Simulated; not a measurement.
Consider the redistribution: `[F][Sn][N]([SiH3])[SiH3]` + `C[CH2][Zn][CH3]` → `C[CH2][Sn][F]` + `[CH3][Zn][N]([SiH3])[SiH3]`.

Gas-phase electronic energies from the program, PBE0-D4/def2-TZVP geometries. CBS: MP2 limit from def2 TZ/QZ plus the TZ coupled-cluster correction, frozen cores. def2 core potentials past Kr. For Sn outer-core shells are correlated without core-valence functions, which leaves a few kJ/mol of doubt a bond. Scalar relativity is left out up to krypton. Each species was taken in one conformer, which may not be the lowest.

`[F][Sn][N]([SiH3])[SiH3]`:

Z-matrix (Å, degrees):
```
Si
N 1 1.729
H 1 1.487 2 112.4
H 1 1.494 2 107.0 3 -118.8
H 1 1.487 2 112.4 3 122.3
Sn 2 2.044 1 119.2 3 118.8
Si 2 1.746 1 119.9 3 -61.2
F 6 1.953 2 90.9 1 180.0
H 7 1.483 2 111.9 1 -118.1
H 7 1.492 2 106.6 1 0.1
H 7 1.483 2 111.9 1 118.2
```

`C[CH2][Zn][CH3]`:

```xyz
12

C     1.818    0.285    1.036
C     1.043    0.797   -0.179
Zn   -0.698   -0.043   -0.479
C    -2.428   -0.879   -0.775
H     2.027   -0.786    0.966
H     2.783    0.791    1.150
H     1.266    0.440    1.967
H     0.885    1.878   -0.093
H     1.642    0.662   -1.087
H    -3.008   -0.924    0.151
H    -2.314   -1.901   -1.147
H    -3.015   -0.320   -1.509
```

`C[CH2][Sn][F]`:

```xyz
9

C    -0.846    0.298    0.320
C     0.513   -0.367    0.493
Sn    1.964    0.084   -1.083
F     0.602    0.145   -2.483
H    -1.260    0.101   -0.671
H    -1.569   -0.054    1.063
H    -0.780    1.384    0.430
H     0.413   -1.461    0.468
H     0.963   -0.131    1.463
```

`[CH3][Zn][N]([SiH3])[SiH3]`:

```xyz
14

C    -1.714   -2.501   -0.213
Zn   -0.631   -0.918   -0.079
N     0.411    0.602    0.051
Si    2.091    0.403    0.350
Si   -0.360    2.125   -0.135
H    -1.110   -3.392   -0.028
H    -2.153   -2.584   -1.209
H    -2.523   -2.477    0.520
H     2.525    1.052    1.620
H     2.937    0.964   -0.743
H     2.385   -1.057    0.455
H    -1.818    1.895   -0.357
H     0.166    2.894   -1.300
H    -0.208    2.992    1.069
```

```tsv
species	MP2/def2-TZVPP energy (Eh)
`[F][Sn][N]([SiH3])[SiH3]`	-949.82349
`C[CH2][Zn][CH3]`	-1897.14244
`C[CH2][Sn][F]`	-392.45478
`[CH3][Zn][N]([SiH3])[SiH3]`	-2454.50046
```

**Question.** Work out ΔE.

**Answer.** ΔE = (-392.45478) + (-2454.50046) − (-949.82349) − (-1897.14244) = 0.01069 Eh = +28.1 kJ/mol. CCSD(T)/CBS gives +26.2 kJ/mol.

Largest T1 diagnostic among the species: 0.016.

From BLYP to BHLYP (50 % exact exchange), in def2-TZVPP and without D4, ΔE moves by −10.2 kJ/mol. In def2-TZVPP, CCSD(T) changes the Hartree–Fock value by +14.8 kJ/mol (the triples alone add +3.1 kJ/mol) and MP2 changes it by +20.0 kJ/mol.

Wall-clock times of runs on species here (9 to 14 atoms): PBE0-D4/def2-TZVPP single point (4 runs), 2.2 to 11 s each on 2 to 4 threads, plus one NVIDIA H100 GPU for one of the runs; PBE0-D4/def2-TZVP relaxation (4 runs), 10 to 47 s each on 2 to 4 threads, plus one NVIDIA H100 GPU for 2 of the runs; PBE0-D4/def2-TZVP vibrational analysis (4 runs), 96 s to 4.2 min each on 2 to 4 threads, plus one NVIDIA H100 GPU for 2 of the runs; CCSD(T)/def2-TZVPP single point (2 runs), 1.9 to 8.4 min each on 4 threads. They ran on AMD EPYC 7R13 or Arm Neoverse V1. The hosts and some GPUs were shared, so the times are rough. The program was a development build.
